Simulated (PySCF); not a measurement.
[Ru(NCH)(H2O)5]3+: Ru(III) (d5), charge +3. The structure is a PBE0-D3(BJ)/def2-SVP, IEF-PCM water geometry optimised for multiplicity 2; coordination octahedral, point group C1, metal–donor distances 1.97–2.08 Å.

The d shell alone is too small an active space for [Ru(NCH)(H2O)5]3+ (an active orbital has only 0.67 squared overlap with the free ion's shell): its levels, fitted parameters, g values and moments show what this model gives and aren't sound predictions.

Method (PySCF 2.14, density fitting): CASSCF(5,5) with orbitals averaged over all microstates of the shell, strongly contracted NEVPT2 on the averaged canonical orbitals; basis x2c-TZVPall on the metal, x2c-SVPall elsewhere; spin-free X2C; IEF-PCM water; spin-orbit coupling by state interaction with the mean-field operator over all roots.

CASSCF energies above the lowest CASSCF root:

```json
{"state": "2T2g-like", "CASSCF / cm⁻¹": "0"}
{"state": "2T2g-like", "CASSCF / cm⁻¹": "4546"}
{"state": "2T2g-like", "CASSCF / cm⁻¹": "5478"}
{"state": "4T1g-like", "CASSCF / cm⁻¹": "15615"}
{"state": "4T1g-like", "CASSCF / cm⁻¹": "16276"}
{"state": "a 2S+1 = 4 state (42 % 4G)", "CASSCF / cm⁻¹": "20672"}
{"state": "6A1g-like", "CASSCF / cm⁻¹": "21258"}
{"state": "a 2S+1 = 4 state (44 % 4G)", "CASSCF / cm⁻¹": "21266"}
{"state": "4T2g-like", "CASSCF / cm⁻¹": "22200"}
{"state": "a 2S+1 = 2 state (34 % 2I)", "CASSCF / cm⁻¹": "24544"}
{"state": "2T1g-like", "CASSCF / cm⁻¹": "26205"}
{"state": "2T1g-like", "CASSCF / cm⁻¹": "26925"}
{"state": "4T2g-like", "CASSCF / cm⁻¹": "27218"}
{"state": "2T2g-like", "CASSCF / cm⁻¹": "28850"}
{"state": "2T2g-like", "CASSCF / cm⁻¹": "29556"}
{"state": "2T1g-like", "CASSCF / cm⁻¹": "31454"}
{"state": "2Eg-like", "CASSCF / cm⁻¹": "33229"}
{"state": "2T2g-like", "CASSCF / cm⁻¹": "34150"}
{"state": "2Eg-like", "CASSCF / cm⁻¹": "34501"}
{"state": "2T1g-like", "CASSCF / cm⁻¹": "35606"}
{"state": "2T1g-like", "CASSCF / cm⁻¹": "36752"}
{"state": "2T2g-like", "CASSCF / cm⁻¹": "37368"}
```

How does dynamic correlation (SC-NEVPT2) move these states?


```csv
state,NEVPT2 / cm⁻¹,shift / cm⁻¹
2T2g-like,0,0
2T2g-like,6263,+1717
2T2g-like,7548,+2070
4T1g-like,20673,+5058
4T1g-like,21648,+5372
a 2S+1 = 4 state (42 % 4G),25678,+5006
6A1g-like,33555,+12298
a 2S+1 = 4 state (44 % 4G),26868,+5603
4T2g-like,26270,+4070
a 2S+1 = 2 state (34 % 2I),27319,+2775
2T1g-like,30288,+4082
2T1g-like,31310,+4386
4T2g-like,33006,+5788
2T2g-like,32654,+3804
2T2g-like,33681,+4125
2T1g-like,37278,+5824
2Eg-like,37445,+4216
2T2g-like,39638,+5488
2Eg-like,39026,+4525
2T1g-like,38001,+2396
2T1g-like,39396,+2644
2T2g-like,38594,+1226
```

These are spin-free levels; spin-orbit coupling mixes and splits them, by more than some of the gaps here.

NEVPT2 lifts 2T2g-like from 5478 to 7548 cm⁻¹; on the d shell alone such lifts tend to overshoot. NEVPT2 on the d shell alone tends to put d–d bands too high for such charged or covalently bound ions. Gaps between spin states lean to high spin in this active space.

Cost: the PySCF run behind this (19 atoms in its input) took 34 s of wall time on one thread of Arm Neoverse V1, with a peak memory of 0.93 GiB. The host was shared, so the time is rough.
